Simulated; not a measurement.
Geometry (Å), basis def2-TZVP:
```xyz
4

N     -0.65695     0.32663     0.01782
C      0.51436    -0.30955     0.01168
O      1.54019     0.03261    -0.54913
H     -1.38775    -0.10443     0.57984
```

Output of a run of the program:

```
WARN dft: RAYON_NUM_THREADS=1 ignored (pool sized by the plan → 1); use --threads N
Functional definition: B3LYP
integrals: 0.02 GiB planned
530 factors; their error is unknown
mean field: 0.27 GiB planned
mean field evaluation 1: about -4585.2683 eV, gradient 2.9e1 eV
mean field evaluation 2: about -4582.2320 eV, gradient 4.2e1 eV
mean field evaluation 4: about -4588.3075 eV, gradient 3.3e0 eV
mean field evaluation 8: about -4588.3602 eV, gradient 2.3e-1 eV
mean field evaluation 16: about -4588.3604 eV, gradient 7.4e-4 eV
mean field -4588.36040646 eV, -168.6191348349 hartree, gradient 2.0e-5 eV, S^2 2.018244; 2 other end points of the search recorded, 0 dependent functions left out
the calculation of the forces begins
reference -4588.36058387 eV, -168.6191413546 hartree; 12, 10 occupied and 87, 89 virtual orbitals, 530 factors
relax step   1: F+E_penalty+E_count = -4588.43235580 eV  Δ(F+E_penalty+E_count) = +0.000e0 eV  max|allowed force component| = 1.596e0 eV/Å  Δτ_max = 0.0000 Å  (60 SCF iters, accepted)
these checks for a lower state are left out or cut short: starts, cluster_reference, orbital_swaps, neighbouring_geometries, increment
integrals: 0.02 GiB planned
530 factors; their error is unknown
mean field: 0.27 GiB planned
mean field evaluation 32: about -4588.3804 eV, gradient 1.5e0 eV
mean field -4588.39976534 eV, -168.6205812472 hartree, gradient 1.1e-5 eV, S^2 2.016556; 0 other end points of the search recorded, 0 dependent functions left out
the calculation of the forces begins
reference -4588.39994230 eV, -168.6205877502 hartree; 12, 10 occupied and 87, 89 virtual orbitals, 530 factors
relax step   2: F+E_penalty+E_count = -4588.47183639 eV  Δ(F+E_penalty+E_count) = -3.948e-2 eV  max|allowed force component| = 1.147e0 eV/Å  Δτ_max = 0.0184 Å  (45 SCF iters, accepted)
these checks for a lower state are left out or cut short: starts, cluster_reference, orbital_swaps, neighbouring_geometries, increment
integrals: 0.02 GiB planned
530 factors; their error is unknown
mean field: 0.27 GiB planned
mean field -4588.42465899 eV, -168.6214960720 hartree, gradient 2.7e-5 eV, S^2 2.011945; 0 other end points of the search recorded, 0 dependent functions left out
the calculation of the forces begins
reference -4588.42483482 eV, -168.6215025334 hartree; 12, 10 occupied and 87, 89 virtual orbitals, 530 factors
relax step   3: F+E_penalty+E_count = -4588.49656497 eV  Δ(F+E_penalty+E_count) = -2.473e-2 eV  max|allowed force component| = 7.930e-1 eV/Å  Δτ_max = 0.0677 Å  (47 SCF iters, accepted)
these checks for a lower state are left out or cut short: starts, cluster_reference, orbital_swaps, neighbouring_geometries, increment
integrals: 0.02 GiB planned
530 factors; their error is unknown
mean field: 0.27 GiB planned
mean field -4588.44099618 eV, -168.6220964528 hartree, gradient 7.3e-5 eV, S^2 2.012039; 0 other end points of the search recorded, 0 dependent functions left out
the calculation of the forces begins
reference -4588.44117179 eV, -168.6221029063 hartree; 12, 10 occupied and 87, 89 virtual orbitals, 530 factors
relax step   4: F+E_penalty+E_count = -4588.51321448 eV  Δ(F+E_penalty+E_count) = -1.665e-2 eV  max|allowed force component| = 4.536e-1 eV/Å  Δτ_max = 0.0252 Å  (41 SCF iters, accepted)
these checks for a lower state are left out or cut short: starts, cluster_reference, orbital_swaps, neighbouring_geometries, increment
integrals: 0.02 GiB planned
530 factors; their error is unknown
mean field: 0.27 GiB planned
mean field -4588.44559638 eV, -168.6222655067 hartree, gradient 1.7e-5 eV, S^2 2.012564; 0 other end points of the search recorded, 0 dependent functions left out
the calculation of the forces begins
reference -4588.44577223 eV, -168.6222719692 hartree; 12, 10 occupied and 87, 89 virtual orbitals, 530 factors
relax step   5: F+E_penalty+E_count = -4588.51776484 eV  Δ(F+E_penalty+E_count) = -4.550e-3 eV  max|allowed force component| = 8.643e-2 eV/Å  Δτ_max = 0.0137 Å  (41 SCF iters, accepted)
these checks for a lower state are left out or cut short: starts, cluster_reference, orbital_swaps, neighbouring_geometries, increment
integrals: 0.02 GiB planned
530 factors; their error is unknown
mean field: 0.27 GiB planned
mean field evaluation 64: about -4588.2784 eV, gradient 4.7e0 eV
mean field -4588.45234136 eV, -168.6225133803 hartree, gradient 1.1e-5 eV, S^2 2.012607; 0 other end points of the search recorded, 0 dependent functions left out
the calculation of the forces begins
reference -4588.45251710 eV, -168.6225198385 hartree; 12, 10 occupied and 87, 89 virtual orbitals, 530 factors
relax step   6: F+E_penalty+E_count = -4588.52451277 eV  Δ(F+E_penalty+E_count) = -6.748e-3 eV  max|allowed force component| = 6.184e-1 eV/Å  Δτ_max = 0.0556 Å  (47 SCF iters, accepted)
these checks for a lower state are left out or cut short: starts, cluster_reference, orbital_swaps, neighbouring_geometries, increment
integrals: 0.02 GiB planned
530 factors; their error is unknown
mean field: 0.27 GiB planned
mean field -4588.45832988 eV, -168.6227334545 hartree, gradient 8.6e-5 eV, S^2 2.011753; 0 other end points of the search recorded, 0 dependent functions left out
the calculation of the forces begins
reference -4588.45850428 eV, -168.6227398634 hartree; 12, 10 occupied and 87, 89 virtual orbitals, 530 factors
relax step   7: F+E_penalty+E_count = -4588.53062682 eV  Δ(F+E_penalty+E_count) = -6.114e-3 eV  max|allowed force component| = 8.504e-1 eV/Å  Δτ_max = 0.0525 Å  (40 SCF iters, accepted)
these checks for a lower state are left out or cut short: starts, cluster_reference, orbital_swaps, neighbouring_geometries, increment
integrals: 0.02 GiB planned
530 factors; their error is unknown
mean field: 0.27 GiB planned
mean field -4588.46441171 eV, -168.6229569575 hartree, gradient 7.4e-5 eV, S^2 2.010448; 0 other end points of the search recorded, 0 dependent functions left out
the calculation of the forces begins
reference -4588.46458577 eV, -168.6229633540 hartree; 12, 10 occupied and 87, 89 virtual orbitals, 530 factors
relax step   8: F+E_penalty+E_count = -4588.53679122 eV  Δ(F+E_penalty+E_count) = -6.164e-3 eV  max|allowed force component| = 3.630e-1 eV/Å  Δτ_max = 0.0283 Å  (39 SCF iters, accepted)
these checks for a lower state are left out or cut short: starts, cluster_reference, orbital_swaps, neighbouring_geometries, increment
integrals: 0.02 GiB planned
530 factors; their error is unknown
mean field: 0.27 GiB planned
mean field -4588.46878952 eV, -168.6231178390 hartree, gradient 9.0e-6 eV, S^2 2.010238; 0 other end points of the search recorded, 0 dependent functions left out
the calculation of the forces begins
reference -4588.46896333 eV, -168.6231242262 hartree; 12, 10 occupied and 87, 89 virtual orbitals, 530 factors
relax step   9: F+E_penalty+E_count = -4588.54131799 eV  Δ(F+E_penalty+E_count) = -4.527e-3 eV  max|allowed force component| = 7.590e-2 eV/Å  Δτ_max = 0.0167 Å  (40 SCF iters, accepted)
these checks for a lower state are left out or cut short: starts, cluster_reference, orbital_swaps, neighbouring_geometries, increment
integrals: 0.02 GiB planned
530 factors; their error is unknown
mean field: 0.27 GiB planned
mean field evaluation 96: about -4588.4696 eV, gradient 2.0e-4 eV
mean field -4588.46962835 eV, -168.6231486653 hartree, gradient 1.0e-5 eV, S^2 2.009973; 0 other end points of the search recorded, 0 dependent functions left out
the calculation of the forces begins
reference -4588.46980210 eV, -168.6231550506 hartree; 12, 10 occupied and 87, 89 virtual orbitals, 530 factors
relax step  10: F+E_penalty+E_count = -4588.54224352 eV  Δ(F+E_penalty+E_count) = -9.255e-4 eV  max|allowed force component| = 4.572e-2 eV/Å  Δτ_max = 0.0158 Å  (41 SCF iters, accepted)
these checks for a lower state are left out or cut short: starts, cluster_reference, orbital_swaps, neighbouring_geometries, increment
integrals: 0.02 GiB planned
530 factors; their error is unknown
mean field: 0.27 GiB planned
mean field -4588.46971223 eV, -168.6231517480 hartree, gradient 1.8e-5 eV, S^2 2.009903; 0 other end points of the search recorded, 0 dependent functions left out
the calculation of the forces begins
reference -4588.46988606 eV, -168.6231581362 hartree; 12, 10 occupied and 87, 89 virtual orbitals, 530 factors
relax step  11: F+E_penalty+E_count = -4588.54235240 eV  Δ(F+E_penalty+E_count) = -1.089e-4 eV  max|allowed force component| = 1.148e-2 eV/Å  Δτ_max = 0.0049 Å  (41 SCF iters, accepted)
these checks for a lower state are left out or cut short: starts, cluster_reference, orbital_swaps, neighbouring_geometries, increment
integrals: 0.02 GiB planned
530 factors; their error is unknown
mean field: 0.27 GiB planned
mean field -4588.46972101 eV, -168.6231520705 hartree, gradient 2.2e-5 eV, S^2 2.009864; 0 other end points of the search recorded, 0 dependent functions left out
the calculation of the forces begins
reference -4588.46989488 eV, -168.6231584601 hartree; 12, 10 occupied and 87, 89 virtual orbitals, 530 factors
relax step  12: F+E_penalty+E_count = -4588.54236331 eV  Δ(F+E_penalty+E_count) = -1.091e-5 eV  max|allowed force component| = 2.045e-3 eV/Å  Δτ_max = 0.0020 Å  (40 SCF iters, accepted)
these checks for a lower state are left out or cut short: starts, cluster_reference, orbital_swaps, neighbouring_geometries, increment
integrals: 0.02 GiB planned
530 factors; their error is unknown
mean field: 0.27 GiB planned
mean field -4588.46972194 eV, -168.6231521047 hartree, gradient 2.1e-5 eV, S^2 2.009861; 0 other end points of the search recorded, 0 dependent functions left out
the calculation of the forces begins
reference -4588.46989581 eV, -168.6231584944 hartree; 12, 10 occupied and 87, 89 virtual orbitals, 530 factors
relax step  13: F+E_penalty+E_count = -4588.54236349 eV  Δ(F+E_penalty+E_count) = -1.838e-7 eV  max|allowed force component| = 5.121e-4 eV/Å  Δτ_max = 0.0001 Å  (40 SCF iters, accepted)
integrals: 0.02 GiB planned
530 factors; their error is unknown
mean field: 0.27 GiB planned
mean field evaluation 128: about -4585.2865 eV, gradient 3.0e1 eV
mean field -4588.46972194 eV, -168.6231521047 hartree, gradient 2.1e-5 eV, S^2 2.009861; 1 other end points of the search recorded, 0 dependent functions left out
the calculation of the forces begins
reference -4588.46989581 eV, -168.6231584944 hartree; 12, 10 occupied and 87, 89 virtual orbitals, 530 factors
Total energy: -4588.54253736 eV, -168.6258280223 hartree
Atom 0 at    -0.717313     0.295546    -0.101801 Å, force    -0.000188     0.000002     0.000064 eV/Å
Atom 1 at     0.465458    -0.423467    -0.179062 Å, force    -0.000469    -0.000174     0.000114 eV/Å
Atom 2 at     1.517524     0.104882    -0.366567 Å, force     0.000512     0.000177    -0.000077 eV/Å
Atom 3 at    -1.255815    -0.031704     0.707641 Å, force     0.000145    -0.000005    -0.000101 eV/Å
Dipole moment:    -0.358026    -0.124560     0.280238 e Å
```

Question: Write an input that produces this run.

Answer: One answer among several that fit: 
Input:
```yaml
crystal:
  periodic: [false, false, false]
  atoms:
    - {symbol: N, position_ang: [-0.65694762, 0.32663397, 0.01782072]}
    - {symbol: C, position_ang: [0.51436003, -0.30955107, 0.01168294]}
    - {symbol: O, position_ang: [1.54018838, 0.03260668, -0.54913373]}
    - {symbol: H, position_ang: [-1.38774686, -0.10443197, 0.57984141]}
basis:
  gaussian:
    orbitals: def2-TZVP
hamiltonian:
  xc: b3lyp
  dispersion: d3bj
magnetization: {spin_polarized: true, initial_magnetization: 2}
relax: {f_tol: 0.002, max_steps: 150}
```
